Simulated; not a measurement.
Effect of the nuclear size on the radium ion Ra+, [Rn] 7s1. Method: Dirac Kohn-Sham, LDA (Slater exchange, Perdew-Wang correlation), spin-unpolarised, spherical densities, finite nucleus; Fermi nuclear charge, rms radius 5.7211 fm; computed with a radial shooting solver on a logarithmic mesh with Libxc functionals. The rms radius is varied about that value; shifts are against it.

| rms radius (fm) | total energy shift (eV) | density at nucleus (e/bohr^3) | 1s1/2 shift (meV) | 2s1/2 shift (meV) | 6s1/2 shift (meV) | 6p1/2 shift (meV) | 7s1/2 shift (meV) | 7p1/2 (empty) shift (meV) |
|---|---|---|---|---|---|---|---|---|
| 4.7199 | -79.3 | 4.87e+06 | -31100 | -5020 | -11.9 | 1.05 | -1.33 | 0.413 |
| 5.5437 | -14.6 | 4.487e+06 | -5720 | -923 | -2.19 | 0.193 | -0.244 | 0.076 |
| 5.7211 | 0 | 4.415e+06 | 0.000 | 0.000 | 0.000 | 0.000 | 0.000 | 0.000 |
| 6.1216 | 33.8 | 4.265e+06 | 13200 | 2140 | 5.08 | -0.446 | 0.565 | -0.176 |
| 6.4477 | 62.1 | 4.154e+06 | 24300 | 3930 | 9.33 | -0.818 | 1.04 | -0.323 |

Slopes of the eigenvalues against <r^2> in GHz/fm^2, as finite differences over the two radii next to the reference (eigenvalue slopes, not the field-shift constants of lines): 1s1/2 680000, 2s1/2 110000, 6s1/2 261, 6p1/2 -22.9, 7s1/2 29.1, 7p1/2 (empty) -9.02.

Cost: 5 timed runs behind this took 0.15 s of wall time each, on one thread (processor not recorded).
